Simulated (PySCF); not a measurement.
NICS in isomers of C5H9NSSi.

Definitions: NICS(0) = −σiso at the ring centroid; NICS(1) = −σiso and NICS(1)zz = −σzz at ±1 Å along the ring normal z. Level: GIAO PBE0/pcSseg-1 (PySCF, non-relativistic, gas phase) on the GFN2-xTB geometries, one conformer each. Atom numbers follow the mapped SMILES.

Question: Order these rings by mean NICS(1)zz, lowest (most negative) first (ppm).
A. ring C4–C5–C6–C7–S8 in `[CH3:1][NH:2][SiH2:3][c:4]1[cH:5][cH:6][cH:7][s:8]1`
B. ring C3–C4–C5–S6–C7 in `[CH3:1][NH:2][c:3]1[cH:4][cH:5][s:6][c:7]1[SiH3:8]`
C. ring C3–C4–C5–N6–C8 in `[CH3:1][S:2][c:3]1[cH:4][cH:5][n:6]([SiH3:7])[cH:8]1`

Answer: A (-28.5), C (-26.6), B (-24.1).

```json
{"SMILES": "CN[SiH2]c1cccs1", "ring": "5-membered ring with S; formal bonds all aromatic", "NICS(0)": "-12.5", "NICS(1)": "-11.8", "NICS(1)zz": "-28.5", "HOMA": "0.80", "rms pucker (Å)": "0.00", "ring atoms with four or more neighbours": "0"}
{"SMILES": "CSc1ccn([SiH3])c1", "ring": "5-membered ring with N; formal bonds all aromatic", "NICS(0)": "-12.2", "NICS(1)": "-10.3", "NICS(1)zz": "-26.6", "HOMA": "0.82", "rms pucker (Å)": "0.00", "ring atoms with four or more neighbours": "0"}
{"SMILES": "CNc1ccsc1[SiH3]", "ring": "5-membered ring with S; formal bonds all aromatic", "NICS(0)": "-12.3", "NICS(1)": "-10.7", "NICS(1)zz": "-24.1", "HOMA": "0.77", "rms pucker (Å)": "0.01", "ring atoms with four or more neighbours": "0"}
```

NICS(0) gives another order. The isotropic NICS(1) gives another order. HOMA uses Krygowski's 1993 parameters. NICS(1) and NICS(1)zz are means over the two faces.

Run times: 3 timed runs behind this (PBE0/pcSseg-1 NMR shielding; inputs of 17 atoms) needed 40 to 63 s of wall time each, on one thread of Arm Neoverse N1 or Arm Neoverse V1. The hosts were shared with other jobs.
